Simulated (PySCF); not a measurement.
# Electronic structure of Po (polonium, neutral) at the TPSSh level

Configuration: [Xe] 4f14 5d10 6s2 6p4, high-spin 3P determinant. Computed with PySCF 2.14 in ANO-RCC-VTZP, with the spin-free X2C one-electron Hamiltonian (Gaussian nucleus).

| Item | Value |
| --- | --- |
| Total energy | -22196.10 hartree |
| One-electron energy | -30315.85 hartree |
| Hartree (Coulomb) energy | 8531.62 hartree |
| Exchange-correlation energy | -411.87 hartree |
| ⟨S²⟩ | 2.0033 |
| ⟨L²⟩ | 2.019 |
| Sum of ⟨r⟩ | 50.92 bohr |
| Sum of ⟨r²⟩ | 76.03 bohr² |
| Traceless quadrupole moment −½Σ⟨3z² − r²⟩ along its main axis | -3.52 e·bohr² |
| Langevin diamagnetic susceptibility | -60.2 ×10⁻⁶ cm³/mol |
| Time after the integrals | of the order of 13 core-seconds |

```json
{"shell": "1s α", "electrons": "1", "mean orbital energy (hartree)": "-3416.57076", "spread (hartree)": "0", "rms radius, mean of both spins (bohr)": "0.0175"}
{"shell": "1s β", "electrons": "1", "mean orbital energy (hartree)": "-3416.56952", "spread (hartree)": "0", "rms radius, mean of both spins (bohr)": "0.0175"}
{"shell": "2s α", "electrons": "1", "mean orbital energy (hartree)": "-617.16313", "spread (hartree)": "0", "rms radius, mean of both spins (bohr)": "0.0706"}
{"shell": "2s β", "electrons": "1", "mean orbital energy (hartree)": "-617.16289", "spread (hartree)": "0", "rms radius, mean of both spins (bohr)": "0.0706"}
{"shell": "2p α", "electrons": "3", "mean orbital energy (hartree)": "-529.49258", "spread (hartree)": "0.00166", "rms radius, mean of both spins (bohr)": "0.0653"}
{"shell": "2p β", "electrons": "3", "mean orbital energy (hartree)": "-529.49180", "spread (hartree)": "0.00084", "rms radius, mean of both spins (bohr)": "0.0653"}
{"shell": "3s α", "electrons": "1", "mean orbital energy (hartree)": "-150.19195", "spread (hartree)": "0", "rms radius, mean of both spins (bohr)": "0.180"}
{"shell": "3s β", "electrons": "1", "mean orbital energy (hartree)": "-150.19127", "spread (hartree)": "0", "rms radius, mean of both spins (bohr)": "0.180"}
{"shell": "3p α", "electrons": "3", "mean orbital energy (hartree)": "-125.02234", "spread (hartree)": "0.00342", "rms radius, mean of both spins (bohr)": "0.183"}
{"shell": "3p β", "electrons": "3", "mean orbital energy (hartree)": "-125.02147", "spread (hartree)": "0.00253", "rms radius, mean of both spins (bohr)": "0.183"}
{"shell": "3d α", "electrons": "5", "mean orbital energy (hartree)": "-98.73514", "spread (hartree)": "0.00304", "rms radius, mean of both spins (bohr)": "0.168"}
{"shell": "3d β", "electrons": "5", "mean orbital energy (hartree)": "-98.73451", "spread (hartree)": "0.00244", "rms radius, mean of both spins (bohr)": "0.168"}
{"shell": "4s α", "electrons": "1", "mean orbital energy (hartree)": "-35.13164", "spread (hartree)": "0", "rms radius, mean of both spins (bohr)": "0.393"}
{"shell": "4s β", "electrons": "1", "mean orbital energy (hartree)": "-35.13050", "spread (hartree)": "0", "rms radius, mean of both spins (bohr)": "0.393"}
{"shell": "4p α", "electrons": "3", "mean orbital energy (hartree)": "-26.81300", "spread (hartree)": "0.00646", "rms radius, mean of both spins (bohr)": "0.420"}
{"shell": "4p β", "electrons": "3", "mean orbital energy (hartree)": "-26.81174", "spread (hartree)": "0.00518", "rms radius, mean of both spins (bohr)": "0.420"}
{"shell": "4d α", "electrons": "5", "mean orbital energy (hartree)": "-17.02297", "spread (hartree)": "0.00640", "rms radius, mean of both spins (bohr)": "0.445"}
{"shell": "4d β", "electrons": "5", "mean orbital energy (hartree)": "-17.02176", "spread (hartree)": "0.00537", "rms radius, mean of both spins (bohr)": "0.445"}
{"shell": "4f α", "electrons": "7", "mean orbital energy (hartree)": "-6.46063", "spread (hartree)": "0.00697", "rms radius, mean of both spins (bohr)": "0.468"}
{"shell": "4f β", "electrons": "7", "mean orbital energy (hartree)": "-6.45915", "spread (hartree)": "0.00571", "rms radius, mean of both spins (bohr)": "0.468"}
{"shell": "5s α", "electrons": "1", "mean orbital energy (hartree)": "-6.40046", "spread (hartree)": "0", "rms radius, mean of both spins (bohr)": "0.861"}
{"shell": "5s β", "electrons": "1", "mean orbital energy (hartree)": "-6.39618", "spread (hartree)": "0", "rms radius, mean of both spins (bohr)": "0.861"}
{"shell": "5p α", "electrons": "3", "mean orbital energy (hartree)": "-4.01564", "spread (hartree)": "0.01430", "rms radius, mean of both spins (bohr)": "0.977"}
{"shell": "5p β", "electrons": "3", "mean orbital energy (hartree)": "-4.01168", "spread (hartree)": "0.01029", "rms radius, mean of both spins (bohr)": "0.977"}
{"shell": "5d α", "electrons": "5", "mean orbital energy (hartree)": "-1.26088", "spread (hartree)": "0.01913", "rms radius, mean of both spins (bohr)": "1.26"}
{"shell": "5d β", "electrons": "5", "mean orbital energy (hartree)": "-1.25179", "spread (hartree)": "0.01201", "rms radius, mean of both spins (bohr)": "1.26"}
{"shell": "6s α", "electrons": "1", "mean orbital energy (hartree)": "-0.66483", "spread (hartree)": "0", "rms radius, mean of both spins (bohr)": "2.21"}
{"shell": "6s β", "electrons": "1", "mean orbital energy (hartree)": "-0.60848", "spread (hartree)": "0", "rms radius, mean of both spins (bohr)": "2.21"}
{"shell": "6p α", "electrons": "3", "mean orbital energy (hartree)": "-0.24420", "spread (hartree)": "0.03350", "rms radius, mean of both spins (bohr)": "3.01"}
{"shell": "6p β", "electrons": "1", "mean orbital energy (hartree)": "-0.20006", "spread (hartree)": "0", "rms radius, mean of both spins (bohr)": "3.01"}
```

Spin-orbit coupling is strong in this species (close to jj coupling), so the high-spin LS determinant is a model state, not a physical level.

Densities and radii are taken from the X2C orbitals without a picture-change correction, which distorts them close to the nucleus.
